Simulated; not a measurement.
Dispersion coefficients C6 (hartree bohr^6) between ground-configuration atoms and ions, from the Casimir-Polder integral (3/pi) of alpha_A(iw) alpha_B(iw). All-electron calculation, non-relativistic Kohn-Sham, PBE, spin-polarised, spherical densities, point nucleus; open shells are filled with parallel spins first (spin-orbit coupling, left out, can overturn this in heavy ions). Program: a radial shooting solver on a logarithmic mesh with Libxc functionals. Response by self-consistent Sternheimer equations with the Hartree and adiabatic LDA kernel. For heavy and open-shell atoms this level of theory can miss by tens of per cent.

C6      Pd    Tm+     Rh    Ga+    I2+    Nd
Pd   210.8
Tm+  356.8  704.2
Rh   333.8  619.8  559.5
Ga+  139.4  234.7  220.8  92.94
I2+  142.2  219.7  213.3  94.10  100.7
Nd   818.0   1722   1479  536.1  482.1  4320

Static polarisabilities (bohr^3): Pd ([Kr] 4d10) 29.69, Tm+ ([Xe] 4f13 6s1) 83.96, Rh ([Kr] 4d8 5s1) 63.55, Ga+ ([Ar] 3d10 4s2) 18.21, I2+ ([Kr] 4d10 5s2 5p3) 14.38, Nd ([Xe] 4f4 6s2) 239.9. The combination rule 2 Ca Cb / ((alpha_b/alpha_a) Ca + (alpha_a/alpha_b) Cb) gives 93.16 for I2+-Ga+, against 94.10 from the integral.

Time and hardware: 6 timed runs behind this took 0.78 to 1.8 s of wall time each (median 1.3 s), on one thread (processor not recorded).
